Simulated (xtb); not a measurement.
xtb input (GFN-FF):

```bash
xtb mol.xyz --gfnff --opt tight --chrg 0 --uhf 0
```
mol.xyz:
```
4

Li     1.28259061     0.02236053    -0.00513137
Cl    -0.03105679     1.77987029    -0.00668596
Li    -1.28259061    -0.02236053     0.00513137
Cl     0.03105679    -1.77987029     0.00668596
```

Output:

```
           -------------------------------------------------
          |                Calculation Setup                |
           -------------------------------------------------

          ==================== Thresholds ====================
          CN  :   150.00000
          rep :   500.00000
          disp:  2500.00000
          HB1 :   250.00000
          HB2 :   450.00000

          Pauling EN used:
          Z : 3  EN :  0.98
          Z :17  EN :  3.16
          electric field strengths (au): 0.000

           -------------------------------------------------
          |           Force Field Initialization            |
           -------------------------------------------------

          distances ...
          ----------------------------------------
          generating topology and atomic info file ...
          pair mat ...
          computing topology distances matrix with Floyd-Warshall algo ...
          making topology EEQ charges ...
          #fragments for EEQ constrain: 1
          ----------------------------------------
          generating topology and atomic info file ...
          pair mat ...
          computing topology distances matrix with Floyd-Warshall algo ...
          making topology EEQ charges ...
          #fragments for EEQ constrain: 1
          rings ...
          # BATM   0
          # H in HB   0
          doing iterative Hueckel for 2 subsystem(s) ...

  atom   neighbors  erfCN metchar sp-hybrid imet pi  qest     coordinates
    1  Li      3    2.77   0.05         3    1    0   0.262    2.423745    0.042255   -0.009697
    2  Cl      2    1.92   0.00         1    0    0  -0.262   -0.058689    3.363467   -0.012635
    3  Li      3    2.77   0.05         3    1    0   0.262   -2.423745   -0.042255    0.009697
    4  Cl      2    1.92   0.00         1    0    0  -0.262    0.058689   -3.363467    0.012635

          #atoms :   4
          #bonds :   5
          #angl  :   4
          #tors  :   2
          #nmol  :   1
          #optfrag :   1
           -------------------------------------------------
          |                   G F N - F F                   |
          |          A general generic force-field          |
          |                  Version 1.0.3                  |
           -------------------------------------------------
          Number of HB bonds (bound hydrogen)     0
          Number of HB bonds (unbound hydrogen)   0
          Number of XB bonds                      0

 E+G (total)                   0 d,  0 h,  0 min,  0.000 sec
[...]

------------------------------------------------------------------------
 total energy gain   :        -0.0006433 Eh       -0.4037 kcal/mol
 total RMSD          :         0.1207820 a0        0.0639 Å
 total power (kW/mol):        -0.2815045 (step)-1284.0933 (real)
------------------------------------------------------------------------

 ANCopt (total)                0 d,  0 h,  0 min,  0.001 sec
 optimizer setup                ...        0 min,  0.000 sec ( 13.375%)
 model hessian                  ...        0 min,  0.000 sec ( 17.018%)
 ANC generation                 ...        0 min,  0.000 sec ( 11.108%)
 coordinate transformation      ...        0 min,  0.000 sec (  2.107%)
 single point calculation       ...        0 min,  0.000 sec ( 12.101%)
 optimization log               ...        0 min,  0.000 sec ( 10.515%)
 hessian update                 ...        0 min,  0.000 sec (  1.007%)
 rational function              ...        0 min,  0.000 sec ( 16.770%)

================
 final structure:
================
4
 xtb: 6.7.1 (edcfbbe)
Li           1.36785696214332        0.02384705150105       -0.00547250238407
Cl          -0.03053410596362        1.74991511081194       -0.00657343543092
Li          -1.36785696213266       -0.02384705211225        0.00547250238637
Cl           0.03053410595296       -1.74991511020074        0.00657343542862

 Bond Distances (Angstroems)
 ---------------------------
Li1-Cl2=2.2214       Li1-Li3=2.7362       Li1-Cl4=2.2214       Cl2-Li1=2.2214       Cl2-Li3=2.2214       Li3-Li1=2.7362
Li3-Cl2=2.2214       Li3-Cl4=2.2214       Cl4-Li1=2.2214       Cl4-Li3=2.2214
 Li Li Rav=2.7362 sigma=0.0000  Rmin=2.7362  Rmax=2.7362     1
 Cl Li Rav=2.2214 sigma=0.0000  Rmin=2.2214  Rmax=2.2214     4

 selected bond angles (degree)
 --------------------
Li3-Li1-Cl2= 51.99             Cl4-Li1-Cl2=103.97             Cl4-Li1-Li3= 51.99             Li3-Cl2-Li1= 76.03
Cl2-Li3-Li1= 51.99             Cl4-Li3-Li1= 51.99             Cl4-Li3-Cl2=103.97             Li3-Cl4-Li1= 76.03

 selected dihedral angles (degree)
 ---------------------------------
Li3-Cl2-Li1-Cl4=  0.00        Cl2-Li3-Li1-Cl4=180.00        Cl4-Li3-Li1-Cl2=180.00        Cl4-Li3-Cl2-Li1=  0.00
Li3-Cl4-Li1-Cl2=  0.00        Li1-Cl4-Li3-Cl2=  0.00
           -------------------------------------------------
          |                Final Singlepoint                |
           -------------------------------------------------
         :::::::::::::::::::::::::::::::::::::::::::::::::::::
         ::                     SUMMARY                     ::
         :::::::::::::::::::::::::::::::::::::::::::::::::::::
         :: total energy              -0.210400724280 Eh    ::
         :: gradient norm              0.000000022197 Eh/a0 ::
         ::.................................................::
         :: bond energy               -0.076764193096 Eh    ::
         :: angle energy               0.000044350986 Eh    ::
         :: torsion energy             0.000000000000 Eh    ::
         :: repulsion energy           0.003717281235 Eh    ::
         :: electrostat energy        -0.135480453852 Eh    ::
         :: dispersion energy         -0.001917709553 Eh    ::
         :: HB energy                  0.000000000000 Eh    ::
         :: XB energy                  0.000000000000 Eh    ::
         :: bonded atm energy          0.000000000000 Eh    ::
         :: external energy            0.000000000000 Eh    ::
         :: add. restraining           0.000000000000 Eh    ::
         :: total charge               0.000000000000 e     ::
         :::::::::::::::::::::::::::::::::::::::::::::::::::::

           -------------------------------------------------
          |                Property Printout                |
           -------------------------------------------------

molecular dipole:
                 x           y           z       tot (Debye)
 q only:        0.000      -0.000       0.000       0.000
           -------------------------------------------------
          |                Geometry Summary                 |
           -------------------------------------------------

      molecular mass/u    :       84.7859484
   center of mass at/Å    :       -0.0000000       0.0000000      -0.0000000
  moments of inertia/u·Å² :        0.2597838E+02   0.2171974E+03   0.2431758E+03
rotational constants/cm⁻¹ :        0.6489100E+00   0.7761434E-01   0.6932283E-01

 * 4 selected distances

     #   Z          #   Z                                           value/Å
     1   3 Li       2  17 Cl                                      2.2214434
     2  17 Cl       3   3 Li                                      2.2214434 (max)
     1   3 Li       4  17 Cl                                      2.2214434
     3   3 Li       4  17 Cl                                      2.2214434 (min)

 * 1 distinct bonds (by element types)

   Z      Z             #   av. dist./Å        max./Å        min./Å
   3 Li  17 Cl          4     2.2214434     2.2214434     2.2214434

optimized geometry written to: xtbopt.xyz

           -------------------------------------------------
          | TOTAL ENERGY               -0.210400724280 Eh   |
          | GRADIENT NORM               0.000000022197 Eh/α |
           -------------------------------------------------
########################################################################
Note: The following floating-point exceptions are signalling: IEEE_UNDERFLOW_FLAG IEEE_DENORMAL
normal termination of xtb
[WARNING] Runtime exception occurred
-1- gfnff_setup: Could not read topology file.
########################################################################

------------------------------------------------------------------------
------------------------------------------------------------------------
 total:
 SCF:
 ANC optimizer:
```
